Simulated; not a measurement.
# Nudged elastic band run: F₃GeH₃

Input:

```yaml
crystal:
  periodic: [false, false, false]
  atoms:
    - { symbol: Ge, position_ang: [0.222561, 0.197905, 0.123642] }
    - { symbol: H, position_ang: [0.717, 0.332078, 1.572293] }
    - { symbol: F, position_ang: [1.612763, -0.241817, -0.84423] }
    - { symbol: H, position_ang: [-0.505899, 1.318558, -0.634358] }
    - { symbol: F, position_ang: [-0.770278, -1.288892, 0.006229] }
    - { symbol: F, position_ang: [-2.130322, 0.197861, 1.442522] }
    - { symbol: H, position_ang: [-1.970825, -0.621793, 0.980603] }
basis:
  gaussian: { orbitals: def2-SVP }
hamiltonian:
  xc: pbe
neb:
  order_check: false
  images: 7
  f_tol: 0.05
  max_iterations: 60
  final_atoms:
    - { symbol: Ge, position_ang: [-0.37017602, -0.30819451, -0.5951264] }
    - { symbol: H, position_ang: [-0.3333261, 1.2387532, 2.97203576] }
    - { symbol: F, position_ang: [1.27016798, -0.8523824, -0.46752291] }
    - { symbol: H, position_ang: [-0.47603337, 1.2170161, -0.70036903] }
    - { symbol: F, position_ang: [-1.05331637, -1.10840139, -1.97264721] }
    - { symbol: F, position_ang: [-1.20527639, -0.93212242, 0.79512162] }
    - { symbol: H, position_ang: [-0.65703973, 0.63923142, 2.61520917] }
  initial_path:
    images:
      - { positions_ang: [[0.222561, 0.197905, 0.123642], [0.717, 0.332078, 1.572293], [1.612763, -0.241817, -0.84423], [-0.505899, 1.318558, -0.634358], [-0.770278, -1.288892, 0.006229], [-2.130322, 0.197861, 1.442522], [-1.970825, -0.621793, 0.980603]] }
      - { positions_ang: [[0.16023658, 0.13961446, 0.0861221], [0.56377073, 0.26948753, 1.64557992], [1.58824175, -0.21050836, -0.80562163], [-0.56899061, 1.29302193, -0.61868342], [-0.79999699, -1.32016279, -0.10616816], [-2.06216358, 0.16309289, 1.26222508], [-1.70609788, -0.44064567, 1.18324711]] }
      - { positions_ang: [[0.09791217, 0.08132392, 0.04860219], [0.41054146, 0.20689707, 1.71886684], [1.5637205, -0.17919971, -0.76701326], [-0.63208222, 1.26748587, -0.60300884], [-0.82971598, -1.35143358, -0.21856532], [-1.99400517, 0.12832477, 1.08192816], [-1.44137076, -0.25949834, 1.38589123]] }
      - { positions_ang: [[0.03558775, 0.02303338, 0.01108229], [0.25731219, 0.1443066, 1.79215376], [1.53919925, -0.14789107, -0.72840489], [-0.69517382, 1.2419498, -0.58733426], [-0.85943497, -1.38270436, -0.33096248], [-1.92584675, 0.09355666, 0.90163124], [-1.17664365, -0.07835101, 1.58853534]] }
      - { positions_ang: [[-0.02673666, -0.03525716, -0.02643761], [0.10408292, 0.08171614, 1.86544068], [1.514678, -0.11658243, -0.68979653], [-0.75826543, 1.21641374, -0.57165968], [-0.88915395, -1.41397515, -0.44335964], [-1.85768834, 0.05878855, 0.72133432], [-0.91191653, 0.10279631, 1.79117946]] }
      - { positions_ang: [[-0.1125965, -0.1034915, -0.16860981], [-0.00526934, 0.3709754, 2.14208945], [1.45355049, -0.30053242, -0.63422812], [-0.68770741, 1.21656433, -0.60383702], [-0.93019456, -1.33758171, -0.82568154], [-1.69458535, -0.18893919, 0.73978114], [-0.84819733, 0.23690509, 1.99718689]] }
      - { positions_ang: [[-0.19845634, -0.17172584, -0.31078201], [-0.11462159, 0.66023467, 2.41873822], [1.39242299, -0.48448241, -0.57865972], [-0.6171494, 1.21671492, -0.63601435], [-0.97123516, -1.26118827, -1.20800343], [-1.53148237, -0.43666694, 0.75822797], [-0.78447813, 0.37101387, 2.20319432]] }
      - { positions_ang: [[-0.28431618, -0.23996017, -0.4529542], [-0.22397385, 0.94949394, 2.69538699], [1.33129548, -0.66843241, -0.52309131], [-0.54659138, 1.21686551, -0.66819169], [-1.01227576, -1.18479483, -1.59032532], [-1.36837938, -0.68439468, 0.77667479], [-0.72075893, 0.50512265, 2.40920174]] }
      - { positions_ang: [[-0.37017602, -0.30819451, -0.5951264], [-0.3333261, 1.2387532, 2.97203576], [1.27016798, -0.8523824, -0.46752291], [-0.47603337, 1.2170161, -0.70036903], [-1.05331637, -1.10840139, -1.97264721], [-1.20527639, -0.93212242, 0.79512162], [-0.65703973, 0.63923142, 2.61520917]] }
```

Run as:

```bash
$ dft run input.yaml --threads 2 --pin off --max-ram 3072MiB --backend cpu --events-out ev --progress --plain --runs-dir out
```

Output, in part (warnings, iteration lines, the closing report on the highest movable image, with atoms numbered from 0):

```
NEB end point (image 0): max|allowed force component| = 1.364e-2 eV/Å (the criterion of neb.relax_end_points is 1.000e-2)
NEB end point (image 8): max|allowed force component| = 8.699e-3 eV/Å (the criterion of neb.relax_end_points is 1.000e-2)
NEB iter   1: max|band force component| = 2.723e1 eV/Å  barrier→ = 3.1911 eV  barrier← = 3.3720 eV  Δτ_max = 0.2000 Å  (230 SCF iters)
NEB iter   2: max|band force component| = 2.715e0 eV/Å  barrier→ = 2.1095 eV  barrier← = 2.2904 eV  Δτ_max = 0.2000 Å  (229 SCF iters)
NEB iter   3: max|band force component| = 1.101e0 eV/Å  barrier→ = 1.5293 eV  barrier← = 1.7103 eV  Δτ_max = 0.2000 Å  (211 SCF iters)
NEB iter   4: max|band force component| = 1.280e0 eV/Å  barrier→ = 1.1223 eV  barrier← = 1.3033 eV  Δτ_max = 0.0999 Å  (209 SCF iters)
NEB iter   5: max|band force component| = 7.919e-1 eV/Å  barrier→ = 0.9673 eV  barrier← = 1.1482 eV  Δτ_max = 0.0997 Å  (187 SCF iters)
NEB iter   6: max|band force component| = 6.375e-1 eV/Å  barrier→ = 0.9128 eV  barrier← = 1.0937 eV  Δτ_max = 0.0989 Å  (196 SCF iters)
NEB iter   7: max|band force component| = 1.045e0 eV/Å  barrier→ = 0.9737 eV  barrier← = 1.1546 eV  CI = image 3  Δτ_max = 0.1985 Å  (190 SCF iters)
NEB iter   8: max|band force component| = 7.899e-1 eV/Å  barrier→ = 1.3255 eV  barrier← = 1.5064 eV  CI = image 3  Δτ_max = 0.2000 Å  (187 SCF iters)
NEB iter   9: max|band force component| = 1.566e0 eV/Å  barrier→ = 1.5191 eV  barrier← = 1.7000 eV  CI = image 3  Δτ_max = 0.1003 Å  (194 SCF iters)
NEB iter  10: max|band force component| = 5.979e-1 eV/Å  barrier→ = 1.4377 eV  barrier← = 1.6187 eV  CI = image 3  Δτ_max = 0.0873 Å  (186 SCF iters)
NEB iter  11: max|band force component| = 2.687e-1 eV/Å  barrier→ = 1.4159 eV  barrier← = 1.5969 eV  CI = image 3  Δτ_max = 0.0954 Å  (182 SCF iters)
NEB iter  12: max|band force component| = 1.361e-1 eV/Å  barrier→ = 1.4141 eV  barrier← = 1.5950 eV  CI = image 3  Δτ_max = 0.0726 Å  (185 SCF iters)
NEB iter  13: max|band force component| = 1.095e-1 eV/Å  barrier→ = 1.4130 eV  barrier← = 1.5940 eV  CI = image 3  Δτ_max = 0.0505 Å  (184 SCF iters)
NEB iter  14: max|band force component| = 4.986e-2 eV/Å  barrier→ = 1.4124 eV  barrier← = 1.5933 eV  CI = image 3  Δτ_max = 0.0000 Å  (362 SCF iters)
Total energy: -64688.12759373 eV, -2377.2448418819 hartree
Atom 0 at    -0.297741     0.015212    -0.072365 Å, force     0.023145     0.006106    -0.006632 eV/Å
Atom 1 at     0.173996     0.105260     1.684115 Å, force    -0.026338    -0.009176    -0.008005 eV/Å
Atom 2 at     1.444225    -0.144866    -0.263639 Å, force     0.003147     0.003975    -0.000845 eV/Å
Atom 3 at    -0.671865     1.289611    -0.840058 Å, force    -0.000211    -0.001773    -0.002036 eV/Å
Atom 4 at    -0.795035    -1.515150    -0.726742 Å, force     0.002766    -0.002824     0.005915 eV/Å
Atom 5 at    -1.885724     0.050258     1.120686 Å, force    -0.049496     0.007562     0.008249 eV/Å
Atom 6 at    -0.792856     0.093575     1.744704 Å, force     0.046986    -0.003871     0.003353 eV/Å
Dipole moment:    -0.038554     0.394119     0.157561 e Å
```

It converged. A vibrational analysis at the climbing image gives one clearly imaginary mode, 953i cm⁻¹: a first-order saddle point. The orbitals stay closed-shell, which can raise the energy where a bond breaks towards radicals; this wasn't checked here.

Final band (atoms are numbered from 1 in the order of the input):

```
image  path coordinate (Å)  energy (eV)  Ge1–H2 (Å)  F6–H7 (Å)  Ge1–F6 (Å)
    0                 0.00         0.00        1.54       0.95        2.70
    1                 0.91         0.23        1.54       0.94        2.70
    2                 1.82         0.40        1.56       0.95        2.58
    3                 2.74         1.41        1.82       1.26        1.99
    4                 3.66         0.34        2.49       1.90        1.76
    5                 4.58        -0.12        3.22       2.36        1.74
    6                 5.51        -0.18        4.02       2.45        1.74
    7                 6.43        -0.18        4.15       2.45        1.74
    8                 7.36        -0.18        3.89       2.47        1.74
```

Time of the run: 2.3 min on 2 threads of Arm Neoverse V1, with other jobs on the host, peak memory 0.12 GiB.
